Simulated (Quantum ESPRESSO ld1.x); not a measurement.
Values are calculated unless marked as measured or tabulated.
Cf+, 97 electrons, occupied as [Xe] 4f14 5d10 5f10 6s1.75 6p6 7s1 6f0.25 (fractional occupations, a model configuration). Code: ld1.x of Quantum ESPRESSO 7.5. Model: scalar-relativistic Kohn-Sham, LDA (Slater exchange, Perdew-Wang correlation), spin-polarised, spherical densities, point nucleus; open shells are filled with parallel spins first.

Normalised radial functions P(r) = r R(r), r in bohr:

r,6f up
0.0006107,0.0000
0.0007282,0.0000
0.0008753,0.0000
0.001044,0.0000
0.001245,0.0000
0.001484,0.0000
0.00177,0.0000
0.00211,0.0000
0.002537,0.0000
0.003025,0.0000
0.003607,0.0000
0.004301,0.0000
0.005128,0.0000
0.006115,0.0000
0.007351,0.0000
0.008765,0.0000
0.01045,0.0000
0.01246,0.0000
0.01486,0.0000
0.01772,0.0001
0.0213,0.0001
0.0254,0.0002
0.03029,0.0004
0.03612,0.0007
0.04307,0.0012
0.05177,0.0021
0.06173,0.0034
0.07361,0.0053
0.08778,0.0080
0.1047,0.0114
0.1248,0.0154
0.15,0.0196
0.1789,0.0227
0.2133,0.0237
0.2544,0.0214
0.3033,0.0148
0.3617,0.0041
0.4348,-0.0102
0.5184,-0.0243
0.6182,-0.0359
0.7371,-0.0427
0.879,-0.0434
1.057,-0.0380
1.26,-0.0278
1.502,-0.0141
1.791,0.0027
2.136,0.0229
2.547,0.0473
3.062,0.0789
3.651,0.1159
4.354,0.1589
5.192,0.2055
6.191,0.2527
7.382,0.2962
8.873,0.3277
10.58,0.3283
12.62,0.2879
15.04,0.2122
17.94,0.1266
21.39,0.0590
25.71,0.0197
30.66,0.0050
36.56,0.0009

6f up: eigenvalue -1.816 eV, 2 radial nodes at r = 0.382, 1.74 bohr, <r> = 10.6 bohr, 90 % of the charge inside 15.5 bohr.

Timing: the calculation behind this took 1.3 s (wall time) on one thread (processor not recorded).
